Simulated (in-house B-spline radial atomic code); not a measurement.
Checks on a self-consistent run for Th⁷⁺, [Xe] (4f5/2)6 (4f7/2)7 5d10 6s2 6p4. Level of theory: Dirac-Hartree-Fock, average of the jj configuration, Fermi nucleus of rms radius 5.7848 fm; calculated with a B-spline radial code for spherical atoms.

| orbital | q | ε (Eh) | <1/r> | <r²> | small-component weight |
| --- | --- | --- | --- | --- | --- |
| 1s1/2 | 2 | -4062.39788 | 117.798 | 0.000278627 | 0.12093 |
| 2s1/2 | 2 | -762.59252 | 29.653 | 0.00411774 | 0.028396 |
| 2p1/2 | 2 | -733.92259 | 29.5669 | 0.00285768 | 0.028494 |
| 2p3/2 | 4 | -607.62722 | 22.2024 | 0.00402262 | 0.024317 |
| 3s1/2 | 2 | -197.22461 | 10.8274 | 0.0265703 | 0.0097341 |
| 3p1/2 | 2 | -184.26061 | 10.7221 | 0.0239811 | 0.0096727 |
| 3p3/2 | 4 | -154.99011 | 8.78911 | 0.0300874 | 0.0084671 |
| 3d3/2 | 4 | -134.43794 | 8.66936 | 0.0227259 | 0.0083176 |
| 3d5/2 | 6 | -128.43469 | 8.27162 | 0.0243407 | 0.0080115 |
| 4s1/2 | 2 | -54.09299 | 4.63687 | 0.123291 | 0.003496 |
| 4p1/2 | 2 | -48.26828 | 4.52684 | 0.123457 | 0.0033978 |
| 4p3/2 | 4 | -40.53124 | 3.88409 | 0.150071 | 0.002968 |
| 4d3/2 | 4 | -31.18917 | 3.69971 | 0.150209 | 0.002755 |
| 4d5/2 | 6 | -29.66062 | 3.55803 | 0.158942 | 0.0026375 |
| 4f5/2 | 6 | -17.42139 | 3.27933 | 0.15378 | 0.0022852 |
| 4f7/2 | 7 | -17.02486 | 3.22668 | 0.158169 | 0.0022381 |
| 5s1/2 | 2 | -14.93694 | 2.03684 | 0.536449 | 0.0010856 |
| 5p1/2 | 2 | -12.58691 | 1.92935 | 0.585468 | 0.001 |
| 5p3/2 | 4 | -10.76642 | 1.6996 | 0.706801 | 0.00085937 |
| 5d3/2 | 4 | -7.15898 | 1.49525 | 0.883529 | 0.00069171 |
| 5d5/2 | 6 | -6.87161 | 1.44316 | 0.935718 | 0.00065599 |
| 6s1/2 | 2 | -4.79112 | 0.917445 | 2.33298 | 0.00030451 |
| 6p1/2 | 1.3333 | -4.01722 | 0.846965 | 2.7109 | 0.00026827 |
| 6p3/2 | 2.6667 | -3.61558 | 0.761867 | 3.22124 | 0.0002299 |

Electron-electron repulsion V_ee = 9162.8628 hartree.

**Question.** What total energy follows from the eigenvalues?

**Answer.** The eigenvalues count the repulsion twice, so E = Σqε - V_ee = -17325.455 - 9162.863 = -26488.318 hartree; the run printed -26488.318.

**Question.** Does the Dirac virial theorem hold?

**Answer.** For a point nucleus E = -2c²Σq·w, with w the small-component weight. Here Σq·w = 0.7047 and c = 137.0360, so the ratio E/(-2c²Σq·w) is 1.000805; the finite nucleus accounts for the departure from 1.

**Question.** What diamagnetic shielding (Lamb formula) and susceptibility (Langevin formula) do the radii give?

**Answer.** σ = (α²/3)Σq<1/r> = 752.047/(3·137.036²) = 13349 ppm, and χ = -0.79199×10⁻⁶·Σq<r²> = -28.72×10⁻⁶ cm³/mol with Σq<r²> = 36.257 bohr². Both are non-relativistic formulas without the paramagnetism of open shells; for so heavy an element the full relativistic shielding is larger by tens of per cent and can be twice as large.

Cost: the calculation behind this took 1.2 s of wall time on one thread (processor not recorded).
